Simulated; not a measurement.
The numbers below are computed, except where a source is named.
Exchange energies: the exact (Fock) value of the Kohn-Sham orbitals and density-functional approximations, in hartree. Species: In3+ [Kr] 4d10; Fr4+ [Hg] 6p3; Ga3+ [Ar] 3d10. Code: a radial shooting solver on a logarithmic mesh with Libxc functionals. Model: non-relativistic Kohn-Sham, exchange-only LDA, spin-polarised, spherical densities, point nucleus. Every spin shell is full or empty, so the densities are truly spherical. Functionals are evaluated on that one density, not self-consistently.

functional      In3+      Fr4+      Ga3+
exact       -153.005  -393.108  -72.6511
LDA          -145.47   -378.55   -68.461
PBE          -152.31   -391.64   -72.457
PW91         -152.95   -393.14   -72.774
WC           -151.63   -390.61   -72.002
G96          -153.51   -394.82   -72.999
APBE         -153.44   -393.87   -73.101
r2SCAN       -152.84   -392.23   -72.720
TASK         -149.60   -386.12   -70.884

Time and hardware: 3 timed runs behind this took 0.22 to 0.43 s of wall time each, on one thread (processor not recorded).
